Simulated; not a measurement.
The numbers below are computed, except where a source is named.
Neutral radium, 88 electrons, occupied as [Rn] 7s2 (the NIST ground configuration).

Level of theory: scalar-relativistic Kohn-Sham, PBE, spin-polarised, spherical densities, finite nucleus; Fermi nuclear charge, rms radius 5.7211 fm; hard spherical wall at 5 bohr (a radial shooting solver on a logarithmic mesh with Libxc functionals).

Energy parts (hartree):
part                       energy
total                 -24962.4570
kinetic                28829.9803
electron-nucleus      -62775.5697
Hartree                 9419.5277
exchange-correlation    -436.3953

Orbitals (lengths in bohr, moments of r in powers of bohr; r(max) is where P^2 peaks):
1s: occ. 2; eigenvalue (hartree) -3826.127; r(max) 0.008785; <1/r> 113.5; <r^4> 2.475e-07; <r^2> 0.0002963
2s: occ. 2; eigenvalue (hartree) -703.0687; r(max) 0.05166; <1/r> 26.72; <r^4> 0.00003462; <r^2> 0.004453
2p: occ. 6; eigenvalue (hartree) -592.6965; r(max) 0.04364; <1/r> 22.83; <r^4> 0.00003024; <r^2> 0.003896
3s: occ. 2; eigenvalue (hartree) -174.2498; r(max) 0.1459; <1/r> 9.882; <r^4> 0.001227; <r^2> 0.02853
3p: occ. 6; eigenvalue (hartree) -143.2241; r(max) 0.1476; <1/r> 8.773; <r^4> 0.001420; <r^2> 0.03012
3d: occ. 10; eigenvalue (hartree) -114.3674; r(max) 0.1204; <1/r> 8.180; <r^4> 0.001092; <r^2> 0.02502
4s: occ. 2; eigenvalue (hartree) -42.58874; r(max) 0.3260; <1/r> 4.293; <r^4> 0.02552; <r^2> 0.1334
4p: occ. 6; eigenvalue (hartree) -32.43177; r(max) 0.3463; <1/r> 3.815; <r^4> 0.03485; <r^2> 0.1543
4d: occ. 10; eigenvalue (hartree) -21.55738; r(max) 0.3502; <1/r> 3.443; <r^4> 0.04481; <r^2> 0.1700
4f: occ. 14; eigenvalue (hartree) -9.80442; r(max) 0.3080; <1/r> 3.086; <r^4> 0.05762; <r^2> 0.1772
5s: occ. 2; eigenvalue (hartree) -8.69183; r(max) 0.6889; <1/r> 1.890; <r^4> 0.5062; <r^2> 0.5990
5p: occ. 6; eigenvalue (hartree) -5.66070; r(max) 0.7654; <1/r> 1.633; <r^4> 0.8465; <r^2> 0.7660
5d: occ. 10; eigenvalue (hartree) -2.34124; r(max) 0.8816; <1/r> 1.320; <r^4> 1.995; <r^2> 1.133
6s: occ. 2; eigenvalue (hartree) -1.09862; r(max) 1.522; <1/r> 0.7725; <r^4> 14.82; <r^2> 3.192
6p: occ. 6; eigenvalue (hartree) -0.43820; r(max) 1.849; <1/r> 0.6055; <r^4> 35.04; <r^2> 4.941
6d: occ. 0; eigenvalue (hartree) 0.18124; r(max) 2.718; <1/r> 0.4342; <r^4> 90.40; <r^2> 8.426
7s: occ. 2; eigenvalue (hartree) 0.20066; r(max) 3.312; <1/r> 0.4149; <r^4> 132.1; <r^2> 10.38
7p: occ. 0; eigenvalue (hartree) 0.50639; r(max) 3.604; <1/r> 0.4348; <r^4> 148.4; <r^2> 10.77

The highest occupied level is 7s at 5.460 eV. The configuration is held as typed, so some empty levels lie below it. Summed over all electrons, <r^2> = 79.81 bohr^2, which gives a Langevin (diamagnetic) susceptibility term of -63.2 x 10^-6 cm^3/mol. The electron density at the nucleus is 4.848e+06 e/bohr^3 (large components only).

The calculation behind this took 0.37 s of wall time on one thread (processor not recorded).
